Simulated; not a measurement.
A set of 12 reactions (ligand exchange), with CCSD(T)/CBS values in kJ/mol:

```
                                                                   reaction      ΔE
                                        `FB(F)F` + `CCO` → `CCOB(F)F` + H–F     1.1
                  `[F][Al]([Cl])[Br]` + CH₃NH₂ → `C[NH][Al]([F])[Br]` + HCl    60.6
                               `CSBO[SiH3]` + `OCF` → `FCOBO[SiH3]` + CH₃SH   -53.7
`C[O][GaH2]` + `[CH3][Al]([OH])[SeH]` → `[CH3][Al]([OH])[Se][GaH2]` + CH₃OH   -87.6
                        `BB[SiH2]O` + `C=C(S)Cl` → `BSC(=C)Cl` + `B[SiH2]O`   -65.0
                          `C#C[SiH2][AlH2]` + H₂S → `C#C[SiH2]S` + `[AlH3]`   -50.2
                   `CSB(Cl)Cl` + `OCC(F)(F)F` → `FC(F)(F)COB(Cl)Cl` + CH₃SH   -41.7
                      `OB(F)[SiH2]S` + `O[SiH3]` → `[SiH3]O[SiH2]S` + `OBF`  -143.6
                     `[OH][In]([OH])[SH]` + H–F → `[OH][In]([OH])[F]` + H₂S    43.2
                     `[F][Ge][O][SiH3]` + CH₃OH → `C[O][Ge][F]` + `O[SiH3]`     9.4
               `O=C=[N][Ga]([F])[F]` + H₂Se → `[F][Ga]([F])[SeH]` + `N=C=O`   -37.6
              `NB[Se][SiH3]` + `[AlH2][SH]` → `[AlH2][S][SiH3]` + `NB[SeH]`    -0.9
```

Gas-phase electronic energies from the program, PBE0-D4/def2-TZVP geometries. CCSD(T)/CBS adds triple-zeta CCSD(T) − MP2 to the extrapolated MP2 energy (def2 sets, frozen cores). This one scheme is used for every species. Functionals use def2-TZVPP. B3LYP here is the variant with VWN-RPA as its local correlation; programs differ in this. def2 core potentials past Kr. For Br, Ga, Ge, In, Se outer-core shells are correlated without core-valence functions, which leaves a few kJ/mol of doubt a bond. Scalar relativity is left out up to krypton. One conformer a species, not always the lowest. Close contacts that the SMILES don't draw, and that count in the energies: Ga···O 2.10 Å in `[CH3][Al]([OH])[Se][GaH2]`; H···B 1.34 Å in `BB[SiH2]O`.

(1) Give the mean, mean absolute and largest difference (level minus CCSD(T)/CBS, kJ/mol) for: PBE-D4, ωB97X-V, ωB97M-V, B2PLYP, PBE, r2SCAN, B3LYP, HF/def2-TZVPP, MP2/def2-TZVPP, SCS-MP2/def2-TZVPP, CCSD/def2-TZVPP, MP2/def2-QZVPP, MP2/CBS(def2), CCSD/CBS(def2). (An estimate is asked.)

The largest T1 diagnostic in the set is 0.018, for `N=C=O` (customary mark 0.02).

CCSD(T)/CBS is a level of theory with its own doubt, and the functionals carry their triple-zeta basis error, so these figures describe this set and don't rank the functionals.

Answers

(1) The program gave:
```tsv
level	mean	mean absolute	largest
PBE-D4	5.6	9.5	22.7
ωB97X-V	-1.0	4.0	-11.5
ωB97M-V	-1.1	2.7	-6.2
B2PLYP	-1.5	4.8	-13.1
PBE	6.0	10.5	24.7
r2SCAN	1.6	5.0	11.7
B3LYP	-1.0	7.0	19.6
HF/def2-TZVPP	-9.5	18.6	-78.5
MP2/def2-TZVPP	-0.3	3.3	-8.0
SCS-MP2/def2-TZVPP	-2.3	5.7	-15.5
CCSD/def2-TZVPP	-1.6	5.2	-16.3
MP2/def2-QZVPP	-0.1	3.5	-9.7
MP2/CBS(def2)	0.0	4.4	-10.9
CCSD/CBS(def2)	-1.3	2.5	-9.7
```

Wall-clock times of runs on species here (2 to 12 atoms): PBE-D4/def2-TZVPP single point (43 runs), 0.2 to 16 s each on 2 to 4 threads, plus one NVIDIA H100 GPU for 2 of the runs; wB97X-V/def2-TZVPP single point (43 runs), 0.4 to 17 s each on 2 to 4 threads, plus one NVIDIA H100 GPU for 2 of the runs; MP2/def2-QZVPP single point (31 runs), 4.3 to 40 s each on 2 to 4 threads, plus one NVIDIA H100 GPU for 2 of the runs; PBE0-D4/def2-TZVP vibrational analysis (41 runs), 1.2 s to 4.2 min each on 2 to 4 threads, plus one NVIDIA H100 GPU for 2 of the runs. They ran on various AMD EPYC, Arm Neoverse and Intel Xeon processors (where recorded). Some hosts and some GPUs were shared with other jobs. The program was a development build.
